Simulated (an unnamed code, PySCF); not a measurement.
Energy difference 2 R1 → P1, each structure at its B3LYP-D3(BJ)/def2-TZVP stationary point, reached from a drawn start (curvature not checked).
P1, C2H8O2 (SMILES CO.CO) (charge 0, multiplicity 1, Z-matrix in Å and degrees):
```
O
H 1 0.9627
C 1 1.4293 2 109.15
H 3 1.0878 1 106.62 2 178.90
H 3 1.0931 4 108.58 1 120.47
H 3 1.0932 4 108.93 5 119.31
H 1 1.8870 2 114.74 3 117.75
O 7 0.9707 1 168.38 2 -130.25
C 8 1.4145 7 108.42 1 -99.67
H 9 1.0904 8 107.55 7 178.78
H 9 1.0969 10 108.16 8 -121.49
H 9 1.0973 10 108.10 11 -116.98
```
R1: CH4O (SMILES CO), charge 0, multiplicity 1.

P less R. No zero-point or thermal terms. One arrangement of each flexible species, with no search for the lowest. No counterpoise correction.

Correlated levels freeze the cores.

Codes used: unnamed code; PySCF for the D3/D4 terms. Each number belongs to the level named beside it.

Total energies in hartree:

| structure | PBE/def2-TZVPPD | B3LYP-D3(BJ)/def2-TZVPPD | CCSD(T)/aug-cc-pVTZ |
|---|---|---|---|
| P1 | -231.276773 | -231.576535 | -231.134459 |
| R1 | -115.634311 | -115.783583 | -115.562354 |

### Question
Work out the reaction energy at each level in kJ/mol (1 hartree = 2625.49964 kJ/mol), and say how far PBE/def2-TZVPPD lies from CCSD(T)/aug-cc-pVTZ.

### Answer
- PBE/def2-TZVPPD: (-231.276773) − 2 × (-115.634311) = -0.008151 hartree = -21.4 kJ/mol
- B3LYP-D3(BJ)/def2-TZVPPD: (-231.576535) − 2 × (-115.783583) = -0.009369 hartree = -24.6 kJ/mol
- CCSD(T)/aug-cc-pVTZ: (-231.134459) − 2 × (-115.562354) = -0.009751 hartree = -25.6 kJ/mol
PBE/def2-TZVPPD less CCSD(T)/aug-cc-pVTZ: 4.2 kJ/mol. CCSD(T)/aug-cc-pVTZ is the level counted from, the highest shown, and no exact or measured value.
